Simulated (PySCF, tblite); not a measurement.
Isomers of C8H8O2. Calculated harmonic vibrations of the isolated species, GFN2-xTB (tblite), most abundant isotopes, no scaling. The method is semi-empirical: single wavenumbers can be off by several per cent or more. One conformer each.

Electronic energies: PBE0/pcSseg-1 single points on the GFN2-xTB geometries (PySCF, gas phase).

```
              SMILES  electronic energy, lowest = 0 (kJ/mol)
  C=C=C(C#CC)CC(=O)O                                   152.1
  C=C=C(CC#CC)C(=O)O                                   148.4
   CC#CC1C(=O)CCC1=O                                    54.9
Cc1c(C2CC2)c(=O)c1=O                                    39.4
     O=c1cccc(CO)cc1                                     0.0
  C=C=C(C#CCC)C(=O)O                                   153.4
```

Task: How do GFN2-xTB zero-point energies change the relative energies?

Result: 
```json
{"SMILES": "O=c1cccc(CO)cc1", "ZPE (kJ/mol)": "361.1", "of it from modes above 1550 cm⁻¹": "176.3", "electronic (kJ/mol)": "0.0", "with ZPE, lowest = 0 (kJ/mol)": "0.0", "lowest mode (cm⁻¹)": "32", "rings": "1"}
{"SMILES": "Cc1c(C2CC2)c(=O)c1=O", "ZPE (kJ/mol)": "359.7", "of it from modes above 1550 cm⁻¹": "178.5", "electronic (kJ/mol)": "39.4", "with ZPE, lowest = 0 (kJ/mol)": "38.1", "lowest mode (cm⁻¹)": "39", "rings": "2"}
{"SMILES": "CC#CC1C(=O)CCC1=O", "ZPE (kJ/mol)": "356.6", "of it from modes above 1550 cm⁻¹": "179.5", "electronic (kJ/mol)": "54.9", "with ZPE, lowest = 0 (kJ/mol)": "50.5", "lowest mode (cm⁻¹)": "15", "rings": "1"}
{"SMILES": "C=C=C(CC#CC)C(=O)O", "ZPE (kJ/mol)": "348.7", "of it from modes above 1550 cm⁻¹": "184.2", "electronic (kJ/mol)": "148.4", "with ZPE, lowest = 0 (kJ/mol)": "136.0", "lowest mode (cm⁻¹)": "12", "rings": "0"}
{"SMILES": "C=C=C(C#CC)CC(=O)O", "ZPE (kJ/mol)": "348.6", "of it from modes above 1550 cm⁻¹": "184.4", "electronic (kJ/mol)": "152.1", "with ZPE, lowest = 0 (kJ/mol)": "139.7", "lowest mode (cm⁻¹)": "11i", "rings": "0"}
{"SMILES": "C=C=C(C#CCC)C(=O)O", "ZPE (kJ/mol)": "350.2", "of it from modes above 1550 cm⁻¹": "184.2", "electronic (kJ/mol)": "153.4", "with ZPE, lowest = 0 (kJ/mol)": "142.6", "lowest mode (cm⁻¹)": "9i", "rings": "0"}
```

The zero-point energies span 12.5 kJ/mol, from `C=C=C(C#CC)CC(=O)O` to `O=c1cccc(CO)cc1`. Slightly imaginary modes are left out of the zero-point energy: `C=C=C(C#CC)CC(=O)O` 10.9i cm⁻¹ and `C=C=C(C#CCC)C(=O)O` 9.4i cm⁻¹. The order is unchanged.

Task: And how do the electronic energies of GFN2-xTB itself compare?

Result: `O=c1cccc(CO)cc1` 14.6; `Cc1c(C2CC2)c(=O)c1=O` 47.9; `CC#CC1C(=O)CCC1=O` 0.0; `C=C=C(CC#CC)C(=O)O` 123.4; `C=C=C(C#CC)CC(=O)O` 123.7; `C=C=C(C#CCC)C(=O)O` 124.8 kJ/mol, lowest = 0. Against the energies above, taken from the same isomer `O=c1cccc(CO)cc1`, the largest difference is 69.5 kJ/mol.

Wall-clock times with 18 atoms in the input: PBE0/pcSseg-1 NMR shielding in PySCF (6 runs), 36 s to 3.5 min each. They ran on one thread of various Arm Neoverse and Intel Xeon processors. Each time covers all that its run computed. The hosts were shared with other jobs.
